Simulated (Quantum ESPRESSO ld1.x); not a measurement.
Input (ld1.x (Quantum ESPRESSO 7.5)):

```
 &input
    atom='Np',
    iswitch=1,
    rel=2,
    dft='PBE',
    config='[Rn] 5f4.5 7p0.5',
    rel_dist='energy',
    verbosity='high',
    lsmall=.true.,
    prefix='ld1',
    max_out_wfc=37,
    file_charge='ld1.rho',
 /
```

Standard output:

```
     Program LD1 v.7.5 starts

     --------------------------- All-electron run ----------------------------

     dirac relativistic calculation

     atomic number is 93.00
     dft =PBE   lsd =0 sic =0 latt =0  beta=0.20 tr2=1.0E-14
     Exchange-correlation= PBE
                           (   1   4   3   4   0   0   0)
     mesh =2143 r(mesh) =  99.82319 a.u. xmin = -8.00 dx = 0.00800
     1 Ry =  13.60569312 eV, c = 137.03599908

     n l j   nl                  e(Ry)          e(Ha)          e(eV)
     Spin orbit split results
     1 0 0.5 1S 1( 2.00)   -8742.725405426   -4371.362702713-118950.8389248
     2 0 0.5 2S 1( 2.00)   -1640.156060127    -820.078030063 -22315.4600279
     2 1 0.5 2P 1( 2.00)   -1581.617372603    -790.808686301 -21519.0006096
     2 1 1.5 2P 1( 4.00)   -1284.521261840    -642.260630920 -17476.8020986
     3 0 0.5 3S 1( 2.00)    -416.149141398    -208.074570699  -5661.9975113
     3 1 0.5 3P 1( 2.00)    -389.647143983    -194.823571991  -5301.4194673
     3 1 1.5 3P 1( 4.00)    -320.991160318    -160.495580159  -4367.3072225
     4 0 0.5 4S 1( 2.00)    -107.412966903     -53.706483452  -1461.4278651
     4 1 0.5 4P 1( 2.00)     -95.453350312     -47.726675156  -1298.7089919
     4 1 1.5 4P 1( 4.00)     -77.456855290     -38.728427645  -1053.8542033
     3 2 1.5 3D 1( 4.00)    -279.413516640    -139.706758320  -3801.6145618
     3 2 2.5 3D 1( 6.00)    -265.577937382    -132.788968691  -3613.3719163
     5 0 0.5 5S 1( 2.00)     -24.690510147     -12.345255073   -335.9315041
     5 1 0.5 5P 1( 2.00)     -20.019411382     -10.009705691   -272.3779678
     5 1 1.5 5P 1( 4.00)     -15.711194894      -7.855597447   -213.7616963
     4 2 1.5 4D 1( 4.00)     -58.528443023     -29.264221512   -796.3200347
     4 2 2.5 4D 1( 6.00)     -55.232169843     -27.616084922   -751.4719534
     6 0 0.5 6S 1( 2.00)      -4.590990427      -2.295495213    -62.4636069
     5 2 1.5 5D 1( 4.00)      -8.901600898      -4.450800449   -121.1124501
     5 2 2.5 5D 1( 6.00)      -8.263009325      -4.131504662   -112.4239691
     4 3 2.5 4F 1( 6.00)     -30.345519214     -15.172759607   -412.8718221
     4 3 3.5 4F 1( 8.00)     -29.478558985     -14.739279493   -401.0762273
     6 1 0.5 6P 1( 2.00)      -3.246404489      -1.623202244    -44.1695832
     6 1 1.5 6P 1( 4.00)      -2.550987053      -1.275493527    -34.7079470
     5 3 2.5 5F 1( 4.50)      -1.260563425      -0.630281713    -17.1508391
     5 3 3.5 5F 1( 0.00)      -1.191752274      -0.595876137    -16.2146157
     7 1 0.5 7P 1( 0.50)      -0.847688245      -0.423844122    -11.5333861
     7 1 1.5 7P 1( 0.00)      -0.750070253      -0.375035127    -10.2052257
     Averaged results
     1 0     1S 1( 2.00)   -8742.725405426   -4371.362702713-118950.8389248
     2 0     2S 1( 2.00)   -1640.156060127    -820.078030063 -22315.4600279
     2 1     2P 1( 6.00)   -1383.553298761    -691.776649380 -18824.2016022
     3 0     3S 1( 2.00)    -416.149141398    -208.074570699  -5661.9975113
     3 1     3P 1( 6.00)    -343.876488206    -171.938244103  -4678.6779707
     4 0     4S 1( 2.00)    -107.412966903     -53.706483452  -1461.4278651
     4 1     4P 1( 6.00)     -83.455686964     -41.727843482  -1135.4724662
     3 2     3D 1(10.00)    -271.112169085    -135.556084542  -3688.6689745
     5 0     5S 1( 2.00)     -24.690510147     -12.345255073   -335.9315041
     5 1     5P 1( 6.00)     -17.147267056      -8.573633528   -233.3004535
     4 2     4D 1(10.00)     -56.550679115     -28.275339558   -769.4111859
     6 0     6S 1( 2.00)      -4.590990427      -2.295495213    -62.4636069
     5 2     5D 1(10.00)      -8.518445954      -4.259222977   -115.8993615
     4 3     4F 1(14.00)     -29.850113369     -14.925056684   -406.1314822
     6 1     6P 1( 6.00)      -2.782792865      -1.391396433    -37.8618257
     5 3     5F 1( 4.50)      -1.221242767      -0.610621384    -16.6158543
     7 1     7P 1( 0.50)      -0.782609584      -0.391304792    -10.6479458

     final scf error:  6.4E-15 reached in  30 iterations

     Etot =  -57757.602901 Ry,  -28878.801451 Ha, -785832.220596 eV

     Ekin =   71326.385455 Ry,   35663.192727 Ha,  970444.912067 eV
     Encl = -149524.828429 Ry,  -74762.414214 Ha,-2034388.929872 eV
     Eh   =   21417.183034 Ry,   10708.591517 Ha,  291395.619920 eV
     Exc  =    -976.342961 Ry,    -488.171481 Ha,  -13283.822712 eV

     normalization and overlap integrals

     s(1S/1S) =  1.000000  <r> =   0.0134  <r2> =    0.0003  r(max) =   0.0079
     LC norm =  0.86900452 + SC norm =  0.13099548 =  1.00000000
     s(1S/2S) = -0.000000
     s(1S/3S) = -0.000000
     s(1S/4S) =  0.000000
     s(1S/5S) =  0.000000
     s(1S/6S) =  0.000000
     s(2S/2S) =  1.000000  <r> =   0.0555  <r2> =    0.0037  r(max) =   0.0476
     LC norm =  0.96907645 + SC norm =  0.03092355 =  1.00000000
     s(2S/3S) =  0.000000
     s(2S/4S) = -0.000000
     s(2S/5S) =  0.000000
     s(2S/6S) =  0.000000
     s(2P/2P) =  1.000000  <r> =   0.0449  <r2> =    0.0026  r(max) =   0.0346
     LC norm =  0.96897054 + SC norm =  0.03102946 =  1.00000000
     s(2P/3P) =  0.000000
     s(2P/4P) =  0.000000
     s(2P/5P) =  0.000000
     s(2P/6P) =  0.000000
     s(2P/7P) =  0.000000
     s(2P/2P) =  1.000000  <r> =   0.0553  <r2> =    0.0037  r(max) =   0.0429
     LC norm =  0.97389517 + SC norm =  0.02610483 =  1.00000000
     s(2P/3P) =  0.000000
     s(2P/4P) =  0.000000
     s(2P/5P) =  0.000000
     s(2P/6P) =  0.000000
     s(2P/7P) =  0.000000
     s(3S/3S) =  1.000000  <r> =   0.1447  <r2> =    0.0241  r(max) =   0.1347
     LC norm =  0.98937178 + SC norm =  0.01062822 =  1.00000000
     s(3S/4S) =  0.000000
     s(3S/5S) =  0.000000
     s(3S/6S) =  0.000000
     s(3P/3P) =  1.000000  <r> =   0.1359  <r2> =    0.0217  r(max) =   0.1244
     LC norm =  0.98942505 + SC norm =  0.01057495 =  1.00000000
     s(3P/4P) =  0.000000
     s(3P/5P) =  0.000000
     s(3P/6P) =  0.000000
     s(3P/7P) =  0.000000
     s(3P/3P) =  1.000000  <r> =   0.1546  <r2> =    0.0278  r(max) =   0.1425
     LC norm =  0.99087377 + SC norm =  0.00912623 =  1.00000000
     s(3P/4P) =  0.000000
     s(3P/5P) =  0.000000
     s(3P/6P) =  0.000000
     s(3P/7P) =  0.000000
     s(4S/4S) =  1.000000  <r> =   0.3143  <r2> =    0.1117  r(max) =   0.2998
     LC norm =  0.99612968 + SC norm =  0.00387032 =  1.00000000
     s(4S/5S) =  0.000000
     s(4S/6S) =  0.000000
     s(4P/4P) =  1.000000  <r> =   0.3126  <r2> =    0.1113  r(max) =   0.2951
     LC norm =  0.99623450 + SC norm =  0.00376550 =  1.00000000
     s(4P/5P) =  0.000000
     s(4P/6P) =  0.000000
     s(4P/7P) =  0.000000
     s(4P/4P) =  1.000000  <r> =   0.3493  <r2> =    0.1386  r(max) =   0.3300
     LC norm =  0.99679142 + SC norm =  0.00320858 =  1.00000000
     s(4P/5P) =  0.000000
     s(4P/6P) =  0.000000
     s(4P/7P) =  0.000000
     s(3D/3D) =  1.000000  <r> =   0.1332  <r2> =    0.0208  r(max) =   0.1103
     LC norm =  0.99098104 + SC norm =  0.00901896 =  1.00000000
     s(3D/4D) =  0.000000
     s(3D/5D) =  0.000000
     s(3D/3D) =  1.000000  <r> =   0.1387  <r2> =    0.0224  r(max) =   0.1148
     LC norm =  0.99134066 + SC norm =  0.00865934 =  1.00000000
     s(3D/4D) =  0.000000
     s(3D/5D) =  0.000000
     s(5S/5S) =  1.000000  <r> =   0.6536  <r2> =    0.4776  r(max) =   0.6209
     LC norm =  0.99874489 + SC norm =  0.00125511 =  1.00000000
     s(5S/6S) =  0.000000
     s(5P/5P) =  1.000000  <r> =   0.6794  <r2> =    0.5184  r(max) =   0.6411
     LC norm =  0.99884194 + SC norm =  0.00115806 =  1.00000000
     s(5P/6P) =  0.000000
     s(5P/7P) =  0.000000
     s(5P/5P) =  1.000000  <r> =   0.7588  <r2> =    0.6463  r(max) =   0.7113
     LC norm =  0.99903555 + SC norm =  0.00096445 =  1.00000000
     s(5P/6P) =  0.000000
     s(5P/7P) =  0.000000
     s(4D/4D) =  1.000000  <r> =   0.3456  <r2> =    0.1377  r(max) =   0.3171
     LC norm =  0.99700246 + SC norm =  0.00299754 =  1.00000000
     s(4D/5D) =  0.000000
     s(4D/4D) =  1.000000  <r> =   0.3566  <r2> =    0.1463  r(max) =   0.3274
     LC norm =  0.99713655 + SC norm =  0.00286345 =  1.00000000
     s(4D/5D) = -0.000000
     s(6S/6S) =  1.000000  <r> =   1.4459  <r2> =    2.3345  r(max) =   1.3276
     LC norm =  0.99969791 + SC norm =  0.00030209 =  1.00000000
     s(5D/5D) =  1.000000  <r> =   0.8483  <r2> =    0.8177  r(max) =   0.7644
     LC norm =  0.99923187 + SC norm =  0.00076813 =  1.00000000
     s(5D/5D) =  1.000000  <r> =   0.8766  <r2> =    0.8731  r(max) =   0.7893
     LC norm =  0.99927449 + SC norm =  0.00072551 =  1.00000000
     s(4F/4F) =  1.000000  <r> =   0.3449  <r2> =    0.1392  r(max) =   0.2790
     LC norm =  0.99747864 + SC norm =  0.00252136 =  1.00000000
     s(4F/5F) =  0.000000
     s(4F/4F) =  1.000000  <r> =   0.3502  <r2> =    0.1434  r(max) =   0.2835
     LC norm =  0.99753362 + SC norm =  0.00246638 =  1.00000000
     s(4F/5F) = -0.000000
     s(6P/6P) =  1.000000  <r> =   1.6152  <r2> =    2.9293  r(max) =   1.4498
     LC norm =  0.99975973 + SC norm =  0.00024027 =  1.00000000
     s(6P/7P) =  0.000000
     s(6P/6P) =  1.000000  <r> =   1.8486  <r2> =    3.8382  r(max) =   1.6477
     LC norm =  0.99981677 + SC norm =  0.00018323 =  1.00000000
     s(6P/7P) = -0.000000
     s(5F/5F) =  1.000000  <r> =   1.3969  <r2> =    2.4103  r(max) =   1.0196
     LC norm =  0.99968073 + SC norm =  0.00031927 =  1.00000000
     s(5F/5F) =  1.000000  <r> =   1.4399  <r2> =    2.5711  r(max) =   1.0360
     LC norm =  0.99969661 + SC norm =  0.00030339 =  1.00000000
     s(7P/7P) =  1.000000  <r> =   4.1361  <r2> =   19.0571  r(max) =   3.7262
     LC norm =  0.99996123 + SC norm =  0.00003877 =  1.00000000
     s(7P/7P) =  1.000000  <r> =   4.6069  <r2> =   23.5891  r(max) =   4.2013
     LC norm =  0.99996770 + SC norm =  0.00003230 =  1.00000000

     LC charge = 90.23122102 + SC charge =  0.76877898 = 91.00000000

     ------------------------ End of All-electron run ------------------------
```

Run on one thread of a shared host, so times are rough (Intel(R) Xeon(R) Processor @ 2.60GHz): 0.7 s of CPU time, 1.3 s wall, 30 iterations on 2143 mesh points.
